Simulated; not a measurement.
The same substitution along the group F, Cl, Br, I.

Program: an electronic-structure code. Geometries: PBE0-D4/def2-TZVP. ΔE: electronic, gas phase. CCSD(T)/CBS adds triple-zeta CCSD(T) − MP2 to the extrapolated MP2 energy (def2 sets, frozen cores). This one scheme is used for every species. Functionals use def2-TZVPP. Elements past krypton have def2 core potentials. For Br, I outer-core shells are correlated without core-valence functions, which leaves a few kJ/mol of doubt a bond. Scalar relativity is left out up to krypton. One conformer a species, not always the lowest.

```tsv
reaction	ωB97X-V (kcal/mol)	PBE-D4 (kcal/mol)
`CC(=N)CF` + NH₃ → `CC(=N)N` + `CF`	-1.6	-2.3
`CC(=N)CCl` + NH₃ → `CC(=N)N` + `CCl`	-4.2	-4.8
`CC(=N)CBr` + NH₃ → `CC(=N)N` + `CBr`	-4.3	-4.7
`CC(=N)CI` + NH₃ → `CC(=N)N` + `CI`	-4.4	-4.4
```

Task: Give the CCSD(T)/CBS values in the same order. (Estimate.)

Result: the program gave: 0.1, -1.8, -1.4, -1.3 kcal/mol.

Largest T1 diagnostic: 0.012, for `CC(=N)N`.

Wall-clock times of runs on species here: CCSD(T)/def2-TZVPP single point (10 runs), 1.5 s to 5.6 min each. They ran on 2 to 4 threads of various AMD EPYC and Arm Neoverse processors (where recorded). Some shared hosts; development build.
